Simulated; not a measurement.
Results of a calculation; reference values are marked as such.
Species: Ca2+. Configuration: [Ne] 3s2 3p5.75 3d0.25 (fractional occupations, a model configuration). Code: a radial shooting solver on a logarithmic mesh with Libxc functionals. Model: non-relativistic Kohn-Sham, PBEsol, spin-polarised, spherical densities, point nucleus; open shells are filled with parallel spins first.

Local quantities along the radius. ELF = 1/(1 + alpha^2) is the electron localisation function; alpha = (tau - tau_W)/tau_unif compares the Pauli kinetic energy density with that of the uniform gas (summed over spins); -r V(r) is the screened charge that the Kohn-Sham potential of spin up presents (atomic units); s = |grad rho|/(2 (3 pi^2)^(1/3) rho^(4/3)) is the reduced gradient; 4 pi r^2 rho is in e/bohr.

r (bohr),ELF,alpha,-r V(r),s,4 pi r^2 rho
0.004107,1.000,0.01328,19.76,0.3914,0.9549
0.005263,1.000,0.01414,19.69,0.3974,1.497
0.006744,1.000,0.01531,19.59,0.4051,2.317
0.008711,1.000,0.01703,19.47,0.4156,3.574
0.01116,1.000,0.01946,19.31,0.4289,5.322
0.01431,0.999,0.02309,19.11,0.4465,7.711
0.01833,0.999,0.02877,18.86,0.4699,10.79
0.02349,0.999,0.03817,18.54,0.5010,14.44
0.0301,0.997,0.05484,18.15,0.5429,18.26
0.03858,0.992,0.08704,17.67,0.5988,21.53
0.04943,0.976,0.1556,17.09,0.6715,23.31
0.06335,0.909,0.3156,16.40,0.7562,22.87
0.08183,0.664,0.7121,15.57,0.8184,20.38
0.1049,0.339,1.396,14.63,0.7469,17.71
0.1344,0.262,1.679,13.58,0.4902,17.22
0.1722,0.453,1.098,12.47,0.3044,19.92
0.2207,0.730,0.6081,11.27,0.3316,23.62
0.2828,0.845,0.4286,10.02,0.4774,24.01
0.3624,0.822,0.4647,8.782,0.7056,18.87
0.4643,0.487,1.026,7.572,0.9816,11.18
0.595,0.115,2.780,6.381,0.7986,6.456
0.7686,0.336,1.405,5.413,0.2430,6.495
0.985,0.812,0.4807,4.517,0.3572,7.661
1.262,0.874,0.3796,3.747,0.6445,6.527
1.617,0.794,0.5088,3.167,1.074,3.676
2.073,0.496,1.008,2.743,1.869,1.337
2.656,0.095,3.088,2.479,3.514,0.3102
3.404,0.005,13.64,2.362,6.956,0.04813
4.362,0.000,51.88,2.247,13.39,0.005990
5.589,0.000,166.4,2.143,28.90,0.0006403

On this mesh the ELF has minima near r = 0.13, 0.60 bohr, which separate the shells, and maxima near 0.32 (0.85), 1.3 (0.87).

Timing: the calculation behind this took 0.1 s (wall time) on one thread of Arm Neoverse V2. The host was shared with other jobs, which can slow a run.
